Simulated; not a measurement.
Input file:

```yaml
crystal:
  periodic: [false, false, false]
  atoms:
    - { symbol: O, position_ang: [-1.468392, 0.278574, 1.100624] }
    - { symbol: Si, position_ang: [-0.201609, 0.000752, 0.161945] }
    - { symbol: O, position_ang: [1.399703, 0.0065, 0.995163] }
    - { symbol: O, position_ang: [-0.015297, 1.179546, -1.206405] }
    - { symbol: O, position_ang: [0.20787, -1.421795, -0.850524] }
    - { symbol: H, position_ang: [1.143851, 0.556444, 1.842295] }
    - { symbol: H, position_ang: [0.696328, 0.637378, -1.738006] }
    - { symbol: H, position_ang: [-0.734655, -1.610815, -1.255977] }
total_charge: -1
basis:
  gaussian: { orbitals: STO-3G }
hamiltonian:
  xc: pbe
md:
  timestep: 0.5
  n_steps: 400
  ensemble: nvt_langevin
  temperature: 400.0
  initial_velocities: maxwell_boltzmann
  seed: 803885
  friction: 0.01
scf:
  lower_state_search: "off"
```

Launched with:

```bash
$ dft run input.yaml --threads 1 --pin off --max-ram 2048MiB --backend cpu --events-out ev --progress --plain --runs-dir out
```

Hardware: 1 thread of Arm Neoverse V1 (shared host).

Problem. Roughly how long does this run take, and how much memory?

Solution. 7.5 min, with a peak of 0.077 GiB, for 401 ionic steps.
